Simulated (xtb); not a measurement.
xtb input (GFN1-xTB):

```bash
xtb mol.xyz --gfn 1 --sp --chrg -1 --uhf 0
```
mol.xyz:
```
9

C      1.56741911     0.19226190    -0.24238186
C      0.25541148     0.08046390     0.08999925
C     -0.91196046     0.43794183     0.72246319
C     -0.97167878    -0.65593163    -0.33290280
H      2.04624097    -0.53299267    -0.89217095
H      2.19702805     0.97552997     0.17314871
H     -1.42213992     1.39605464     0.69285021
H     -1.16542224    -1.69042698    -0.02450359
H     -1.29085491    -0.47658087    -1.37239106
```

End of the output:

```
         :::::::::::::::::::::::::::::::::::::::::::::::::::::
         ::                     SUMMARY                     ::
         :::::::::::::::::::::::::::::::::::::::::::::::::::::
         :: total energy             -11.233386225627 Eh    ::
         :: gradient norm              0.019670657762 Eh/a0 ::
         :: HOMO-LUMO gap              3.953994148461 eV    ::
         ::.................................................::
         :: SCC energy               -11.416815341431 Eh    ::
         :: -> electrostatic           0.120021676070 Eh    ::
         :: repulsion energy           0.185755993610 Eh    ::
         :: dispersion energy         -0.002326877806 Eh    ::
         :: halogen bond corr.         0.000000000000 Eh    ::
         :: add. restraining           0.000000000000 Eh    ::
         :: total charge              -1.000000000000 e     ::
         :::::::::::::::::::::::::::::::::::::::::::::::::::::

           -------------------------------------------------
          |                Property Printout                |
           -------------------------------------------------

    * Orbital Energies and Occupations

         #    Occupation            Energy/Eh            Energy/eV
      -------------------------------------------------------------
         1        2.0000           -0.4138139             -11.2604
         2        2.0000           -0.3876960             -10.5497
         3        2.0000           -0.3613573              -9.8330
         4        2.0000           -0.3246777              -8.8349
         5        2.0000           -0.3110237              -8.4634
         6        2.0000           -0.3012672              -8.1979
         7        2.0000           -0.2854423              -7.7673
         8        2.0000           -0.2142224              -5.8293
         9        2.0000           -0.2008002              -5.4641
        10        2.0000           -0.1865473              -5.0762
        11        2.0000           -0.1095792              -2.9818 (HOMO)
        12                          0.0357274               0.9722 (LUMO)
        13                          0.1003545               2.7308
        14                          0.1096877               2.9848
        15                          0.1416518               3.8545
        16                          0.1520460               4.1374
        17                          0.1571118               4.2752
Note: The following floating-point exceptions are signalling: IEEE_DENORMAL
normal termination of xtb
        18                          0.1811671               4.9298
        19                          0.3909881              10.6393
        20                          0.4510020              12.2724
        21                          0.5039265              13.7125
        22                          0.5546503              15.0928
       ...                                ...                  ...
        26                          0.9805835              26.6830
      -------------------------------------------------------------
                  HL-Gap            0.1453066 Eh            3.9540 eV
             Fermi-level           -0.0369259 Eh           -1.0048 eV

  Mulliken/CM5 charges         n(s)   n(p)   n(d)
     1C    -0.33475 -0.43185   0.995  3.339  0.000
     2C     0.04661  0.03085   1.050  2.903  0.000
     3C    -0.40803 -0.46155   1.107  3.301  0.000
     4C    -0.07700 -0.17298   0.972  3.105  0.000
     5H    -0.03594  0.01651   1.036  0.000  0.000
     6H    -0.03312  0.01887   1.033  0.000  0.000
     7H    -0.03655  0.01703   1.037  0.000  0.000
     8H    -0.06290 -0.01059   1.063  0.000  0.000
     9H    -0.05832 -0.00629   1.058  0.000  0.000

Wiberg/Mayer (AO) data.
largest (>0.10) Wiberg bond orders for each atom

 ---------------------------------------------------------------------------
     #   Z sym  total        # sym  WBO       # sym  WBO       # sym  WBO
 ---------------------------------------------------------------------------
     1   6 C    3.824 --     2 C    1.618     5 H    0.980     6 H    0.978
                             3 C    0.208
     2   6 C    3.950 --     1 C    1.618     3 C    1.350     4 C    0.962
     3   6 C    3.556 --     2 C    1.350     7 H    0.980     4 C    0.946
                             1 C    0.208
     4   6 C    3.905 --     8 H    0.978     9 H    0.971     2 C    0.962
                             3 C    0.946
     5   1 H    1.012 --     1 C    0.980
     6   1 H    1.012 --     1 C    0.978
     7   1 H    1.020 --     3 C    0.980
     8   1 H    1.034 --     4 C    0.978
     9   1 H    1.011 --     4 C    0.971
 ---------------------------------------------------------------------------

Topologies differ in total number of bonds
Writing topology from bond orders to xtbtopo.mol

 dipole moment from electron density (au)
     X       Y       Z
   0.0387  -0.1960  -0.6800  total (Debye):    1.801

           -------------------------------------------------
          | TOTAL ENERGY              -11.233386225627 Eh   |
          | GRADIENT NORM               0.019670657762 Eh/α |
          | HOMO-LUMO GAP               3.953994148461 eV   |
           -------------------------------------------------

------------------------------------------------------------------------
------------------------------------------------------------------------
 total:
 SCF:
```
